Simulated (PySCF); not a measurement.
PySCF job for C4H9Al, SMILES C=[CH][Al]([CH3])[CH3], PBE/def2-TZVP. Geometry optimised at B3LYP-D3(BJ)/def2-SVP. The structure was generated by enumeration; whether it is a known compound was not checked. One conformer was computed; it need not be the lowest.

```python
import numpy as np
from pyscf import gto, scf, dft, lo
from pyscf.data import radii
from pyscf.prop.polarizability import rks as pol

mol = gto.M(
    atom='''
    Al   -0.02696859   -0.03110012    0.43974942
    C    -0.41008682   -1.07702673    2.05609894
    H    -0.70198334   -2.11931714    1.84772529
    H    -1.22441971   -0.61373829    2.64263310
    H     0.46765524   -1.10402526    2.72730060
    C     0.52212548    1.85356101    0.54291831
    H     1.48448113    2.02205975    0.02727947
    H     0.63314962    2.21464949    1.57846852
    H    -0.21273698    2.50967975    0.04225145
    C    -0.18395145   -0.82522362   -1.34065566
    C     0.07442715   -0.12104411   -2.45849824
    H    -0.48893024   -1.87224188   -1.49127488
    H    -0.00761394   -0.54560071   -3.46848178
    H     0.38590389    0.93123674   -2.42182453
    ''',
    basis='def2-TZVP',
    charge=0,
    spin=0,
    max_memory=1600,
    verbose=4,
)
mf = dft.RKS(mol, xc='pbe').density_fit(auxbasis='def2-universal-jkfit')
mf.grids.level = 3
mf.conv_tol = 1e-10
mf.max_cycle = 100
mf.kernel()
mf.analyze()

dm = mf.make_rdm1()
dma, dmb = (dm[0], dm[1]) if dm.ndim == 3 else (dm / 2, dm / 2)
S, Zs, sl = mol.intor('int1e_ovlp'), mol.atom_charges(), mol.aoslice_by_atom()[:, 2:]
def atom_sum(d, blocks=sl):
    return np.array([d[p0:p1].sum() for p0, p1 in blocks])
pop = {'Mulliken': (atom_sum(np.diag(dma @ S)), atom_sum(np.diag(dmb @ S)))}
for name, c in (('lowdin', lo.orth_ao(mol, 'lowdin', pre_orth_ao=None)), ('meta_lowdin', lo.orth_ao(mol, 'meta_lowdin'))):
    c = S @ c
    pop[name] = (atom_sum(np.diag(c.T @ dma @ c)), atom_sum(np.diag(c.T @ dmb @ c)))
orbo = mf.mo_coeff[:, mf.mo_occ > 0]
c = S @ lo.vec_lowdin(lo.iao.iao(mol, orbo), S)
ref = lo.iao.reference_mol(mol).aoslice_by_atom()[:, 2:]
pop['IAO'] = (atom_sum(np.diag(c.T @ dma @ c), ref), atom_sum(np.diag(c.T @ dmb @ c), ref))
for name, (a, b) in pop.items():
    print(name, 'charges', (Zs - a - b).round(4), 'spin', (a - b).round(4))
PS, RS = (dma + dmb) @ S, (dma - dmb) @ S
mayer = np.array([[(PS[a:b, c:d] * PS[c:d, a:b].T + RS[a:b, c:d] * RS[c:d, a:b].T).sum() for c, d in sl] for a, b in sl])
c = S @ lo.orth_ao(mol, 'lowdin', pre_orth_ao=None)
wa, wb = c.T @ dma @ c, c.T @ dmb @ c
wiberg = np.array([[2 * (wa[a:b, e:f]**2 + wb[a:b, e:f]**2).sum() for e, f in sl] for a, b in sl])
for i in range(mol.natm):
    for j in range(i):
        if max(mayer[i, j], wiberg[i, j]) > 0.1:
            print(f'bond order {mol.atom_symbol(j)}{j + 1}-{mol.atom_symbol(i)}{i + 1}: Mayer {mayer[i, j]:.3f}, Wiberg (Lowdin) {wiberg[i, j]:.3f}')
# multipoles about the centre of nuclear charge
Zn = np.array([gto.charge(mol.atom_pure_symbol(i)) for i in range(mol.natm)])
O = Zn @ mol.atom_coords() / Zn.sum()
R = mol.atom_coords() - O
with mol.with_common_orig(O):
    r, rr = mol.intor('int1e_r'), mol.intor('int1e_rr').reshape(3, 3, mol.nao, mol.nao)
dip = (Zs @ R - np.einsum('xij,ij->x', r, dma + dmb)) * 2.541746473
q2 = np.einsum('a,ax,ay->xy', Zs, R, R) - np.einsum('xyij,ij->xy', rr, dma + dmb)
quad = (1.5 * q2 - 0.5 * np.trace(q2) * np.eye(3)) * 1.3450342
print('dipole / D', dip.round(4), 'traceless quadrupole (Buckingham) / D A', quad.round(4))
# charges fitted to the electrostatic potential on shells of 1.4 to 2.0 van der Waals radii
rv = radii.VDW[Zn]
leb = dft.LebedevGrid.MakeAngularGrid(50)[:, :3]
pts = np.vstack([p for s in (1.4, 1.6, 1.8, 2.0) for i in range(mol.natm) for p in [mol.atom_coord(i) + s * rv[i] * leb]
                 for p in [p[(np.linalg.norm(p[:, None] - mol.atom_coords(), axis=2) >= s * rv - 1e-6).all(1)]]])
A = 1 / np.linalg.norm(pts[:, None] - mol.atom_coords(), axis=2)
V = A @ Zs - np.hstack([np.einsum('gij,ij->g', mol.intor('int1e_grids', grids=p), dma + dmb) for p in np.array_split(pts, 40)])
n = mol.natm
esp = np.linalg.solve(np.block([[A.T @ A, np.ones((n, 1))], [np.ones((1, n)), np.zeros((1, 1))]]), np.r_[A.T @ V, mol.charge])[:n]
print('ESP charges', esp.round(4))
p = pol.Polarizability(mf)
p.max_cycle_cphf = 60
try:
    alpha = p.polarizability()
except RuntimeError as err:
    print('polarisability failed:', err)
```

Program output:

```
[...]
MO #176 energy= 3.19725910287215   occ= 0
MO #177 energy= 3.20725428649161   occ= 0
MO #178 energy= 3.21921333985738   occ= 0
MO #179 energy= 3.24998666712438   occ= 0
MO #180 energy= 3.25435532147754   occ= 0
MO #181 energy= 3.26598319920738   occ= 0
MO #182 energy= 3.30299154907361   occ= 0
MO #183 energy= 3.34344560531154   occ= 0
MO #184 energy= 3.37677986994254   occ= 0
MO #185 energy= 3.41940266444475   occ= 0
MO #186 energy= 3.46122391847948   occ= 0
MO #187 energy= 3.47682608913677   occ= 0
MO #188 energy= 3.4833621233119    occ= 0
MO #189 energy= 3.48839728712921   occ= 0
MO #190 energy= 3.53581179504437   occ= 0
MO #191 energy= 3.56054337210111   occ= 0
MO #192 energy= 3.56748216809455   occ= 0
MO #193 energy= 3.60926710254245   occ= 0
MO #194 energy= 3.65239673601923   occ= 0
MO #195 energy= 3.94293293273312   occ= 0
MO #196 energy= 4.09555049844498   occ= 0
MO #197 energy= 4.14779898648695   occ= 0
MO #198 energy= 4.15484108058451   occ= 0
MO #199 energy= 4.15657342887546   occ= 0
MO #200 energy= 4.1652843966646    occ= 0
MO #201 energy= 4.23707013087771   occ= 0
MO #202 energy= 4.24474603285483   occ= 0
MO #203 energy= 4.24500582345595   occ= 0
MO #204 energy= 4.26839203086025   occ= 0
MO #205 energy= 4.48915577843266   occ= 0
MO #206 energy= 4.57797122357856   occ= 0
MO #207 energy= 4.63070464394774   occ= 0
MO #208 energy= 8.17957657496015   occ= 0
MO #209 energy= 9.09144577475471   occ= 0
MO #210 energy= 9.48475218695561   occ= 0
MO #211 energy= 9.54297742463568   occ= 0
MO #212 energy= 21.7721409134494   occ= 0
MO #213 energy= 21.9108667751438   occ= 0
MO #214 energy= 21.9495851235639   occ= 0
MO #215 energy= 22.2416207963377   occ= 0
 ** Mulliken pop on meta-lowdin orthogonal AOs  **
 ** Mulliken pop  **
pop of  0 Al 1s           1.99997
pop of  0 Al 2s           1.99944
pop of  0 Al 3s           0.89851
pop of  0 Al 4s           0.00277
pop of  0 Al 5s           0.00023
pop of  0 Al 2px          1.99962
pop of  0 Al 2py          1.99973
pop of  0 Al 2pz          1.99973
pop of  0 Al 3px          0.20448
pop of  0 Al 3py          0.51677
pop of  0 Al 3pz          0.54527
pop of  0 Al 4px          0.00153
pop of  0 Al 4py          0.00551
pop of  0 Al 4pz          0.00568
pop of  0 Al 5px          0.00014
pop of  0 Al 5py          0.00022
pop of  0 Al 5pz          0.00021
pop of  0 Al 6px          0.00011
pop of  0 Al 6py          0.00029
pop of  0 Al 6pz          0.00037
pop of  0 Al 3dxy         0.00147
pop of  0 Al 3dyz         0.00438
pop of  0 Al 3dz^2        0.00339
pop of  0 Al 3dxz         0.00352
pop of  0 Al 3dx2-y2      0.00191
pop of  0 Al 4dxy         0.00039
pop of  0 Al 4dyz         0.00148
pop of  0 Al 4dz^2        0.00132
pop of  0 Al 4dxz         0.00031
pop of  0 Al 4dx2-y2      0.00041
pop of  0 Al 4f-3         0.00005
pop of  0 Al 4f-2         0.00007
pop of  0 Al 4f-1         0.00038
pop of  0 Al 4f+0         0.00012
pop of  0 Al 4f+1         0.00015
pop of  0 Al 4f+2         0.00007
pop of  0 Al 4f+3         0.00005
pop of  1 C 1s            1.99985
pop of  1 C 2s            1.09505
pop of  1 C 3s            0.00110
pop of  1 C 4s            0.00306
pop of  1 C 5s            0.00030
pop of  1 C 2px           1.12384
pop of  1 C 2py           1.16932
pop of  1 C 2pz           1.25715
pop of  1 C 3px           0.00060
pop of  1 C 3py           0.00138
pop of  1 C 3pz           0.00234
pop of  1 C 4px           0.00006
pop of  1 C 4py           0.00021
pop of  1 C 4pz           0.00014
pop of  1 C 3dxy          0.00045
pop of  1 C 3dyz          0.00029
pop of  1 C 3dz^2         0.00011
pop of  1 C 3dxz          0.00043
pop of  1 C 3dx2-y2       0.00058
pop of  1 C 4dxy          0.00011
pop of  1 C 4dyz          0.00011
pop of  1 C 4dz^2         0.00020
pop of  1 C 4dxz          0.00041
pop of  1 C 4dx2-y2       0.00024
pop of  1 C 4f-3          0.00021
pop of  1 C 4f-2          0.00028
pop of  1 C 4f-1          0.00029
pop of  1 C 4f+0          0.00009
pop of  1 C 4f+1          0.00008
pop of  1 C 4f+2          0.00066
pop of  1 C 4f+3          0.00019
pop of  2 H 1s            0.86797
pop of  2 H 2s            0.00367
pop of  2 H 3s            0.00216
pop of  2 H 2px           0.00008
pop of  2 H 2py           0.00045
pop of  2 H 2pz           0.00023
pop of  3 H 1s            0.86366
pop of  3 H 2s            0.00334
pop of  3 H 3s            0.00208
pop of  3 H 2px           0.00028
pop of  3 H 2py           0.00021
pop of  3 H 2pz           0.00035
pop of  4 H 1s            0.86379
pop of  4 H 2s            0.00335
pop of  4 H 3s            0.00208
pop of  4 H 2px           0.00034
pop of  4 H 2py           0.00011
pop of  4 H 2pz           0.00038
pop of  5 C 1s            1.99985
pop of  5 C 2s            1.09423
pop of  5 C 3s            0.00109
pop of  5 C 4s            0.00285
pop of  5 C 5s            0.00028
pop of  5 C 2px           1.13289
pop of  5 C 2py           1.29677
pop of  5 C 2pz           1.12263
pop of  5 C 3px           0.00071
pop of  5 C 3py           0.00267
pop of  5 C 3pz           0.00112
pop of  5 C 4px           0.00003
pop of  5 C 4py           0.00006
pop of  5 C 4pz           0.00033
pop of  5 C 3dxy          0.00016
pop of  5 C 3dyz          0.00025
pop of  5 C 3dz^2         0.00054
pop of  5 C 3dxz          0.00063
pop of  5 C 3dx2-y2       0.00026
pop of  5 C 4dxy          0.00029
pop of  5 C 4dyz          0.00034
pop of  5 C 4dz^2         0.00014
pop of  5 C 4dxz          0.00011
pop of  5 C 4dx2-y2       0.00017
pop of  5 C 4f-3          0.00025
pop of  5 C 4f-2          0.00008
pop of  5 C 4f-1          0.00030
pop of  5 C 4f+0          0.00062
pop of  5 C 4f+1          0.00003
pop of  5 C 4f+2          0.00019
pop of  5 C 4f+3          0.00030
pop of  6 H 1s            0.86434
pop of  6 H 2s            0.00319
pop of  6 H 3s            0.00212
pop of  6 H 2px           0.00038
pop of  6 H 2py           0.00031
pop of  6 H 2pz           0.00015
pop of  7 H 1s            0.86759
pop of  7 H 2s            0.00354
pop of  7 H 3s            0.00214
pop of  7 H 2px           0.00006
pop of  7 H 2py           0.00027
pop of  7 H 2pz           0.00044
pop of  8 H 1s            0.86368
pop of  8 H 2s            0.00317
pop of  8 H 3s            0.00211
pop of  8 H 2px           0.00028
pop of  8 H 2py           0.00042
pop of  8 H 2pz           0.00014
pop of  9 C 1s            1.99985
pop of  9 C 2s            1.09501
pop of  9 C 3s            0.00215
pop of  9 C 4s            0.00190
pop of  9 C 5s            0.00024
pop of  9 C 2px           0.96276
pop of  9 C 2py           1.09990
pop of  9 C 2pz           1.20756
pop of  9 C 3px           0.00193
pop of  9 C 3py           0.00236
pop of  9 C 3pz           0.00279
pop of  9 C 4px           0.00032
pop of  9 C 4py           0.00047
pop of  9 C 4pz           0.00082
pop of  9 C 3dxy          0.00058
pop of  9 C 3dyz          0.00100
pop of  9 C 3dz^2         0.00088
pop of  9 C 3dxz          0.00023
pop of  9 C 3dx2-y2       0.00102
pop of  9 C 4dxy          0.00006
pop of  9 C 4dyz          0.00030
pop of  9 C 4dz^2         0.00049
pop of  9 C 4dxz          0.00017
pop of  9 C 4dx2-y2       0.00013
pop of  9 C 4f-3          0.00022
pop of  9 C 4f-2          0.00009
pop of  9 C 4f-1          0.00080
pop of  9 C 4f+0          0.00028
pop of  9 C 4f+1          0.00015
pop of  9 C 4f+2          0.00015
pop of  9 C 4f+3          0.00026
pop of  10 C 1s           1.99985
pop of  10 C 2s           1.03663
pop of  10 C 3s           0.00314
pop of  10 C 4s           0.00046
pop of  10 C 5s           0.00005
pop of  10 C 2px          0.96494
pop of  10 C 2py          1.09131
pop of  10 C 2pz          1.09186
pop of  10 C 3px          0.00237
pop of  10 C 3py          0.00369
pop of  10 C 3pz          0.00338
pop of  10 C 4px          0.00065
pop of  10 C 4py          0.00043
pop of  10 C 4pz          0.00094
pop of  10 C 3dxy         0.00050
pop of  10 C 3dyz         0.00135
pop of  10 C 3dz^2        0.00135
pop of  10 C 3dxz         0.00041
pop of  10 C 3dx2-y2      0.00109
pop of  10 C 4dxy         0.00006
pop of  10 C 4dyz         0.00015
pop of  10 C 4dz^2        0.00030
pop of  10 C 4dxz         0.00005
pop of  10 C 4dx2-y2      0.00008
pop of  10 C 4f-3         0.00024
pop of  10 C 4f-2         0.00009
pop of  10 C 4f-1         0.00083
pop of  10 C 4f+0         0.00034
pop of  10 C 4f+1         0.00013
pop of  10 C 4f+2         0.00016
pop of  10 C 4f+3         0.00030
pop of  11 H 1s           0.87686
pop of  11 H 2s           0.00435
pop of  11 H 3s           0.00238
pop of  11 H 2px          0.00023
pop of  11 H 2py          0.00058
pop of  11 H 2pz          0.00012
pop of  12 H 1s           0.87714
pop of  12 H 2s           0.00464
pop of  12 H 3s           0.00263
pop of  12 H 2px          0.00018
pop of  12 H 2py          0.00020
pop of  12 H 2pz          0.00057
pop of  13 H 1s           0.88200
pop of  13 H 2s           0.00438
pop of  13 H 3s           0.00255
pop of  13 H 2px          0.00026
pop of  13 H 2py          0.00070
pop of  13 H 2pz          0.00004
 [note: PySCF takes these on meta-Lowdin orbitals]
 ** Mulliken atomic charges  **
charge of    0Al =      0.79997
charge of    1C =     -0.65913
charge of    2H =      0.12543
charge of    3H =      0.13009
charge of    4H =      0.12995
charge of    5C =     -0.66016
charge of    6H =      0.12952
charge of    7H =      0.12596
charge of    8H =      0.13019
charge of    9C =     -0.38488
charge of   10C =     -0.20712
charge of   11H =      0.11549
charge of   12H =      0.11465
charge of   13H =      0.11007
Dipole moment(X, Y, Z, Debye):  0.00130, -0.00191, -0.05240
Mulliken charges [ 0.494  -0.569   0.1344  0.1335  0.1333 -0.5874  0.1349  0.139   0.135
 -0.2533 -0.235   0.105   0.1107  0.1248] spin [0. 0. 0. 0. 0. 0. 0. 0. 0. 0. 0. 0. 0. 0.]
lowdin charges [ 0.2712 -0.4943  0.1351  0.1403  0.1402 -0.4917  0.1399  0.1359  0.1407
 -0.2964 -0.2014  0.1412  0.1148  0.1245] spin [0. 0. 0. 0. 0. 0. 0. 0. 0. 0. 0. 0. 0. 0.]
meta_lowdin charges [ 0.8    -0.6591  0.1254  0.1301  0.1299 -0.6602  0.1295  0.126   0.1302
 -0.3849 -0.2071  0.1155  0.1146  0.1101] spin [0. 0. 0. 0. 0. 0. 0. 0. 0. 0. 0. 0. 0. 0.]
IAO charges [ 1.0163 -0.8159  0.1538  0.158   0.1579 -0.8167  0.1575  0.1543  0.1581
 -0.4881 -0.2606  0.145   0.1431  0.1374] spin [0. 0. 0. 0. 0. 0. 0. 0. 0. 0. 0. 0. 0. 0.]
bond order Al1-C2: Mayer 0.981, Wiberg (Lowdin) 1.156
bond order Al1-H3: Mayer 0.012, Wiberg (Lowdin) 0.105
bond order C2-H3: Mayer 0.945, Wiberg (Lowdin) 0.895
bond order Al1-H4: Mayer 0.024, Wiberg (Lowdin) 0.114
bond order C2-H4: Mayer 0.939, Wiberg (Lowdin) 0.887
bond order Al1-H5: Mayer 0.024, Wiberg (Lowdin) 0.113
bond order C2-H5: Mayer 0.939, Wiberg (Lowdin) 0.887
bond order Al1-C6: Mayer 0.979, Wiberg (Lowdin) 1.145
bond order Al1-H7: Mayer 0.021, Wiberg (Lowdin) 0.111
bond order C6-H7: Mayer 0.940, Wiberg (Lowdin) 0.888
bond order Al1-H8: Mayer 0.010, Wiberg (Lowdin) 0.105
bond order C6-H8: Mayer 0.947, Wiberg (Lowdin) 0.894
bond order Al1-H9: Mayer 0.023, Wiberg (Lowdin) 0.112
bond order C6-H9: Mayer 0.939, Wiberg (Lowdin) 0.887
bond order Al1-C10: Mayer 0.958, Wiberg (Lowdin) 1.031
bond order Al1-C11: Mayer 0.117, Wiberg (Lowdin) 0.323
bond order C10-C11: Mayer 1.950, Wiberg (Lowdin) 2.212
bond order C10-H12: Mayer 0.911, Wiberg (Lowdin) 0.832
bond order C11-H12: Mayer 0.006, Wiberg (Lowdin) 0.119
bond order C10-H13: Mayer 0.016, Wiberg (Lowdin) 0.113
bond order C11-H13: Mayer 0.937, Wiberg (Lowdin) 0.896
bond order C10-H14: Mayer 0.003, Wiberg (Lowdin) 0.109
bond order C11-H14: Mayer 0.939, Wiberg (Lowdin) 0.884
dipole / D [ 0.0013 -0.0019 -0.0524] traceless quadrupole (Buckingham) / D A [[ 1.6328 -0.9781  0.2293]
 [-0.9781 -1.3211  0.4227]
 [ 0.2293  0.4227 -0.3117]]
ESP charges [ 1.0205 -0.9117  0.1758  0.1898  0.1888 -0.8152  0.1659  0.1573  0.1644
 -0.5194 -0.2851  0.1737  0.1623  0.1327]
Isotropic polarizability 77.4229227107
Polarizability anisotropy 31.2907993879
 [note: in bohr^3; PySCF takes this from the diagonal elements only, so it depends on the orientation. The off-diagonal elements (xy 6.39, xz -3.08, yz -4.68) are left out, and the rotationally invariant anisotropy is larger]
```

The calculation finished and met its thresholds.

Cost: about 110 core-seconds (a rough figure).
